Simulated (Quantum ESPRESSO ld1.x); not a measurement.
Results of a calculation; reference values are marked as such.
One sound ld1.x (Quantum ESPRESSO 7.5) input for neutral radium gives E = -24961.541 hartree in 29 iterations:

```
 &input
    zed=88.0,
    iswitch=1,
    rel=1,
    dft='PZ',
    config='[Rn] 7s2',
    prefix='ld1',
    max_out_wfc=37,
    file_charge='ld1.rho',
 /
```

Changed or added lines, one case at a time, and what came of them:

- config='[Rn] 7s2 1s1': refused. The program stops in el_config with "wavefunction 1S found too many times": the bracketed core already holds 1s.
- config='[Rn] 7s': refused. The program stops in el_config with "no occupancy field?": each term needs its occupation.
- config='[Rn] 7s2 3f1': refused. The program stops in el_config with "main/angular quantum number mismatch": l must be smaller than n.
- rmax=1000.0: harmless. The energy moves by less than 1e-5 hartree against the default mesh (-24961.541 hartree).
- dft='R2SCAN': refused. The program stops in set_dft_from_name with "libxc needed for this functional": this build has no Libxc.
- atom='Xx' (without zed): crashed. The symbol names no element; the program warns, takes a nuclear charge of zero and dies without a result.
- config='[Zn] 7s2': refused. The program stops in el_config with "wrong core: Zn": the cores known are He, Ne, Ar, Kr, Xe, Hg and Rn.
